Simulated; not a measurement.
Values are calculated unless marked as measured or tabulated.
All-electron atom: Db+ in [Rn] 5f14 6d2 7s2. Level of theory: scalar-relativistic Kohn-Sham, LDA (Slater exchange, Perdew-Wang correlation), spin-unpolarised, spherical densities, finite nucleus; Fermi nuclear charge, rms radius 5.96 fm (estimated from 0.836 A^(1/3) + 0.57 fm) (a radial shooting solver on a logarithmic mesh with Libxc functionals).

Radial electron density D(r) = 4 pi r^2 rho(r):

```
   r/bohr * D(r) (the largest magnitude, 213, reaches the edge; | marks zero)
 0.003524 |                                  *
 0.005091 |                                       *
 0.007297 |                                        *
  0.01054 |                                    *
  0.01511 |                                   *
  0.02183 |                                           *
  0.03155 |                                                      *
  0.04522 |                                                  *
  0.06533 |                                           *
  0.09364 |                                                     *
   0.1353 |                                           *
   0.1939 |                                     *
   0.2802 |                                    *
   0.4016 |                *
   0.5803 |               *
   0.8317 |         *
    1.202 |    *
    1.722 | *
    2.489 |*
    3.567 *
    5.154 *
    7.387 *
```

D(r) has 5 maxima, at r = 0.00637, 0.0347, 0.0990, 0.237, 0.544 bohr, and minima at 0.0138, 0.0613, 0.171, 0.468 bohr, inside which lie 1.80, 10.63, 30.26, 63.20 electrons.

Timing: the run behind this took 2.6 s of wall time on one thread (processor not recorded).
